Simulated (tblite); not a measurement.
Compound: C3H4GeO.
Structure used (GFN2-xTB), in Å, numbered top down from 1:
```xyz
9
C3H4GeO angstrom
C      2.4280   -0.5439    0.2132
C      1.3673   -0.0012    0.0441
Ge    -0.3252    0.8107   -0.2326
C     -1.7308   -0.5793    0.0743
O     -2.5938   -0.8505   -0.7088
H      3.3615   -1.0085    0.3618
H     -0.4407    1.9068    0.7897
H     -0.3855    1.3884   -1.6122
H     -1.6672   -1.1164    1.0453
```

Method: GFN2-xTB as coded in tblite; computed harmonic values from a numerical Hessian at the method's own geometry, unscaled. Errors from tens to a few hundred cm⁻¹ against measured bands are possible. Modes of hydrogen on germanium can be 10 to 20 % off. One conformer, not necessarily the lowest.

Harmonic wavenumbers (cm⁻¹): 49.5, 95.0, 207.0, 230.3, 266.8, 391.6, 515.7, 553.2, 612.6, 640.0, 680.6, 684.6, 776.4, 813.1, 1335.0, 1754.8, 1963.6, 2035.7, 2179.3, 2673.7, 3344.1.

A = 6922, B = 1936, C = 1587 MHz; mass 129.947 u (most abundant isotopes); point group C1, symmetry number 1.

Problem. What is the zero-point energy?

Solution. ½Σν̃ = 10901 cm⁻¹ = 130.41 kJ/mol.

Problem. Entropy at 298.15 K, 1 bar (ideal gas, RRHO, classical rotation)?

Solution. Translation 169.56, rotation 113.45, vibration 75.44: S = 358.5 J/(mol K).

Problem. And Cp and H(298.15 K) − H(0)?

Solution. Cp = 109.90 J/(mol K), of which vibrations give 76.64 (their classical limit is 21 R = 174.6); H(298.15 K) − H(0) = 21.81 kJ/mol without the zero-point energy, 11.90 from vibrations.

Problem. Blend soft modes into free rotors: weight 1/[1 + (100 cm⁻¹/ν̃)⁴] for the oscillator and the rest for a rotor with moment μB/(μ + B), μ = h/(8π²ν), B = 10⁻⁴⁴ kg m². What vibrational entropy results?

Solution. 68.96 J/(mol K) in place of 75.44, which changes −T·S at 298.15 K by +1.93 kJ/mol.

Problem. What must be added to the electronic energy to get the Gibbs energy at 298.15 K and 1 bar?

Solution. ZPE + [H(298.15 K) − H(0)] − T·S = 130.41 + 21.81 − 106.87 = 45.35 kJ/mol.

Problem. Which modes carry the vibrational entropy at 298.15 K?

Solution. 49.5 cm⁻¹: 20.24; 95.0 cm⁻¹: 14.87; 207.0 cm⁻¹: 8.66; 230.3 cm⁻¹: 7.85; 266.8 cm⁻¹: 6.76; 391.6 cm⁻¹: 4.16 J/(mol K); the other 15 give 12.89 together.

Problem. How do the functions run with temperature in this model?

Solution. 
```csv
T (K),S (J/(mol K)),Cp (J/(mol K)),H − H(0) (kJ/mol),G − H(0) (kJ/mol),ln q(vib)
100,268.6,60.5,4.62,-22.24,1.08
200,319.0,87.9,12.05,-51.76,2.68
300,359.1,110.2,22.02,-85.72,4.30
500,422.5,137.7,47.07,-164.20,7.39
800,493.0,161.9,92.32,-302.07,11.43
1000,530.3,172.4,125.81,-404.49,13.77
```

q(vib) and H(0) count from the zero-point level.

Hindered rotation and anharmonicity are outside this model. Other conformers, if any are populated, would add a mixing term that is left out. The structure is chiral; the term R ln 2 for an equal mix with its mirror image is left out.

Hardware: one thread, Arm Neoverse V1 (aarch64) (shared host). Cost: 0.16 s. The figure is for the frequency step alone.
